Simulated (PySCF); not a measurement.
H₂SeZn, singlet, geometry from GFN2-xTB (such geometries of metal compounds can be far from the true shape); BHANDHLYP/def2-SVP (PySCF).

A correct input:

PySCF was given this input:
```python
from pyscf import gto, scf, dft

mol = gto.Mole()
mol.atom = '''
    Zn   -0.69605658   -0.59596719   -0.77338730
    H    -1.56166239   -0.70161800   -1.98175161
    Se    0.62917515    0.55793418    0.69161305
    H     1.05140463   -0.38912867    1.66852678
'''
mol.basis = 'def2-svp'
mol.verbose = 4
mol.build()

mf = dft.RKS(mol)
mf.xc = 'bhandhlyp'
mf.kernel()
```

It converges to -4181.55845 Eh.

Edit:
```diff
 mf = dft.RKS(mol)
-mf.xc = 'bhandhlyp'
+mf.xc = '50*HF + 0.5*B88, LYP'
 mf.kernel()
```

### Question
Predict the outcome of the edited job.

### Answer
Exact exchange was typed in per cent. The run doesn't converge: `SCF not converged.`.

Edit:
```diff
 mf = dft.RKS(mol)
-mf.xc = 'bhandhlyp'
+mf.xc = '0.5*HF + 0.5*B88 + LYP'
 mf.kernel()
```

### Question
What does the program do after this edit?

### Answer
The text has no comma between exchange and correlation. The program stops before any SCF cycle: `KeyError: "LibXCFunctional: name 'LYP' not found."`.
